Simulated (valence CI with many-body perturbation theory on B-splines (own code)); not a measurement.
# Th²⁴⁺ in brief

Level of theory: valence CI with perturbative core correlation (CI+MBPT): six valence electrons over a frozen Dirac-Fock core [Kr] 4d10 4f14, radial functions for each j: 9 s, 9 p, 8 d, 6 f, 3 g, 1 h, with the one-electron correlation potential Σ1, the two-electron term Σ2, the three-electron term Σ3, Breit, model QED; selected CI, second order for the rest, scaled by the run's own slope (own B-spline code, finite nucleus).

No measured spectrum was set against this ion. As an estimate, levels hold to about 250 cm⁻¹ or 0.2 % of their energy and the worst to 1 %, as in measured heavy ions of charge 2 to 7; those with d or f electrons hold less well. Among the levels kept, up to 290 cm⁻¹ of a level comes from second order outside the variational space, and about a tenth of that is noise between levels of different J, which matters for small intervals. The list stops below the first excitations out of the core.

Levels are named by their leading jj configuration (3d3/2^4 stands for four electrons in 3d with j = 3/2), which in mixed levels can hold well under half, so a name can repeat and another be missing.

Rates and lifetimes use the calculated energies. Strong lines usually hold to 10 to 20 %, long lifetimes can be off by a factor of two.

Question: What is the ground level?

Answer: (5s^2 5p1/2^2 5p3/2^2) J=2, composition 69 % 5s2 5p4 3P + 30 % 5s2 5p4 1D, g = 1.346.

Question: Name the longest-lived excited levels whose lifetime is computed, and their main decay.

Answer: (5s^2 5p1/2^2 5p3/2^2) J=0 at 5.12 eV lives 302 ms, mostly by E2 to (5s^2 5p1/2^2 5p3/2^2) J=2; (5s^2 5p1/2^2 5p3/2 5d5/2) J=4 at 106.58 eV lives 153 μs, mostly by M1 to (5s^2 5p1/2^2 5p3/2 5d3/2) J=3; (5s^2 5p1/2 5p3/2^3) J=2 at 58.56 eV lives 928 ns, mostly by M1 to (5s^2 5p1/2^2 5p3/2^2) J=2.

Question: What are the static dipole polarisabilities of the lowest levels?

Answer: (5s^2 5p1/2^2 5p3/2^2) J=2 0.219 (tensor 0.00084); (5s^2 5p1/2^2 5p3/2^2) J=0 0.219 bohr³, of which the core gives 0.0358.

Question: How well does LS coupling describe the low levels?

Answer: Among the lowest 14 levels the leading LS term, summed over configurations, holds 54 % on average. For single configurations the figures are 51 % in LS and 94 % in jj coupling. Terms mix most in the J = 3 level at 97.66 eV, where the leading one holds 28 %.

Question: What is the ionisation energy?

Answer: 695.55 eV; NIST lists 720 ± 40 eV (theoretical).

Question: Where does the other parity begin?

Answer: At (5s^2 5p1/2^2 5p3/2 5d3/2) J=2, 95.55 eV.

Question: Among levels below 126.25 eV, which E1 lines absorb most strongly from the ground level?

Answer: to (5s^2 5p1/2^2 5p3/2 5d5/2) J=3 at 10.86 nm, f = 0.842; to (5s 5p1/2^2 5p3/2^3) J=2 at 10.21 nm, f = 0.403; to (5s^2 5p1/2^2 5p3/2 5d5/2) J=2 at 11.61 nm, f = 0.0787.

Time and hardware: the calculation behind this took 7.6 min of wall time on one thread of Intel Xeon at 2.3 GHz. The host was shared with other jobs, which can slow a run.
